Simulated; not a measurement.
Series: cubic cages (RGeO1.5)8. Gas-phase values, no solvent. Each species was relaxed from one start; no search for lower structures was made at this level. Multiplicities of some members were assumed. All members: neutral, multiplicity 1. Level: PBE0-D3(BJ)/def2-SVP // PBE-D3(BJ)/def2-SVP, beside PBE-D3(BJ)/def2-SVP at the same geometries.  Orbital energies are measured against the vacuum level.

```json
[
 {"species": "(ClGeO1.5)8 cube", "LUMO, PBE (eV)": "-3.93", "LUMO, PBE0-D3(BJ) (eV)": "-3.10"},
 {"species": "(OCH3GeO1.5)8 cube", "LUMO, PBE (eV)": "-2.81", "LUMO, PBE0-D3(BJ) (eV)": "withheld"},
 {"species": "(NH2GeO1.5)8 cube", "LUMO, PBE (eV)": "-1.76", "LUMO, PBE0-D3(BJ) (eV)": "-0.92"},
 {"species": "(CH2=CHGeO1.5)8 cube", "LUMO, PBE (eV)": "-1.56", "LUMO, PBE0-D3(BJ) (eV)": "-0.57"},
 {"species": "(C2H5GeO1.5)8 cube", "LUMO, PBE (eV)": "-1.22", "LUMO, PBE0-D3(BJ) (eV)": "-0.39"},
 {"species": "(CH3GeO1.5)8 cube", "LUMO, PBE (eV)": "-1.08", "LUMO, PBE0-D3(BJ) (eV)": "-0.22"}
]
```

Question: Fit y = a + b·x, y being the LUMO at the first level, to the 5 complete rows by least squares, with x = the PBE value in eV. Give a, b and the rms residual, and predict the withheld value.

Answer: Means of the 5 rows: x̄ = -1.91, ȳ = -1.04 eV. Σ(x − x̄)² = 5.3904 and Σ(x − x̄)(y − ȳ) = 5.4728, so b = 1.015 and a = ȳ − b·x̄ = 0.899 eV. The rms residual is 0.059 eV. At x = -2.81 the line gives -1.95 eV. The run for (OCH3GeO1.5)8 cube gave -1.95 eV, so the line is off by 0.00 eV, within twice the rms residual.

Codes: unnamed code.
